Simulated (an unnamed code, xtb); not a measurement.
One start, two levels: [GeCl2]+ (intended: bonds Ge1–Cl2, Ge1–Cl3), every atom displaced at random, sigma 0.20 A.

```xyz
3

Ge     0.2598     0.8390     0.6008
Cl    -1.3588     0.7742    -0.8601
Cl     1.0990    -1.6132     0.2593
```
Charge +1, spin multiplicity 2.

With GFN2-xTB (xtb 6.7.1) the first stationary point (minimum) lies 17.9 kcal/mol below the start; the intended bonds are there; point group C2v.

Q: What does PBE0/def2-TZVP, unrestricted as run in the unnamed code give from the same start?

A: The same connectivity: the first stationary point (minimum) lies 25.1 kcal/mol below the start; the intended bonds are there; point group C2v.
Distances (Å): Ge1–Cl2 2.075, Ge1–Cl3 2.075; angles (°): Cl2–Ge1–Cl3 120.7. GFN2-xTB: This xTB method has no spin polarisation; the multiplicity only sets the occupations.
PBE0: <S²> = 0.76. Bonds are judged by distance (1.2 times the sum of covalent radii, 1.32 for bridging hydrogen, 1.5 where pieces are held stiffly; atoms across a flat four-ring of two O, N, S or halogen bridges, and doubly bridged s-block atoms, are not joined).
